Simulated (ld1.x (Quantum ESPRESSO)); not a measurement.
## Bk: excitation energies, all-electron against RRKJ

- Element: Bk (Z = 97)
- Generator: ld1.x (Quantum ESPRESSO) 7.5
- Type: norm-conserving RRKJ (Kleinman–Bylander form)
- Functional: PBE
- Relativity: scalar-relativistic
- Frozen core: [Rn] 5f8
- Valence charge: 3
- Reference configuration: 6d1 7s2 7p0
- Partial waves: 7p (bound, empty): rc 3.60 bohr; 6d (bound): rc 4.10 bohr; 7s (bound): rc 2.75 bohr
- Local potential: the s channel
- Core correction: none
- rho0: 0.01

Energies are relative to the spin-unpolarised reference configuration 6d1 7s2 7p0; without spin polarisation the order of configurations can differ from experiment.

```
valence configuration  charge  ΔE all-electron (eV)  error AE − PS (meV)
          6d1 7s1 7p0      +1                 7.253                 -3.0
          6d1 7s0 7p0      +2                20.273                 +113
        6d1 7s1.5 7p0    +0.5                 2.947                 -2.2
          6d0 7s2 7p1       0                 1.258                 +119
          6d0 7s2 7p0      +1                 5.114                 +111
          6d1 7s1 7p1       0                 3.641                 -1.9
          6d2 7s1 7p0       0                 2.749                  +37
```

Levels in the configuration 6d0 7s2 7p1:

```json
{"level": "7s", "all-electron (eV)": "-5.975", "pseudo (eV)": "-5.929"}
{"level": "7p", "all-electron (eV)": "-1.941", "pseudo (eV)": "-1.948"}
```

The calculation behind this took 3 s of wall time on one thread (processor not recorded).
